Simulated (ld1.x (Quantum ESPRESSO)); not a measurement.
**Building the PAW potential for Li (Z = 3) (PBE, scalar-relativistic).**

```json
{"Element": "lithium", "Generator": "ld1.x (Quantum ESPRESSO) 7.5", "Type": "PAW", "Functional": "PBE", "Relativity": "scalar-relativistic", "Frozen core": "none", "Valence charge": "3", "Reference configuration": "1s2 2s0.5 2p0 (charge +0.5)", "Partial waves": "1s (bound): rcut 1.15, rcutus 1.40 bohr; 2s (bound): rcut 1.15, rcutus 1.40 bohr; 2p (bound, empty): rcut 3.80, rcutus 4.50 bohr; 2p channel at 0.3 Ry: rcut 3.80, rcutus 4.50 bohr", "Local potential": "all-electron potential smoothed inside 1.45 bohr (lloc = -1)", "Core correction": "none", "Augmentation charge": "PSQ, inside the norm-conserving radii"}
```

All-electron outer shells of the reference configuration (PBE, scalar-relativistic, ld1.x):

| shell | level (eV) | outermost node (bohr) | outermost maximum (bohr) |
| --- | --- | --- | --- |
| 1s | -55.76 | – | 0.36 |
| 2s | -5.34 | 0.83 | 2.90 |
| 2p | -3.34 | – | 3.24 |

Task: Is the overlap operator S = 1 + Σ q|β⟩⟨β| positive definite (Bessel basis up to 400 Ry)?

Result: No: its lowest eigenvalue is -71.846, in the p channel, so the generalised eigenproblem breaks down once the basis is large enough.

Test run stopped at test 4 of 4 (negative rho), 3 before it not solved. Not counted: 1s2 2s1 2p0 (pseudo-atom not self-consistent, printed error -94.0 eV); 1s2 2s0 2p0 (solver errors, printed error -76.7 eV); 1s2 2s0 2p1 (solver errors, printed error -78.9 eV).

The ghost test of this file was not conclusive. Its overlap operator is not positive definite in a basis up to 400 Ry (lowest eigenvalue p -71.85), so the file is unfit for use: the generalised eigenproblem breaks down once the basis is large enough, and its test numbers describe a broken file.

The run behind this took 2.6 s of wall time on one thread (processor not recorded).
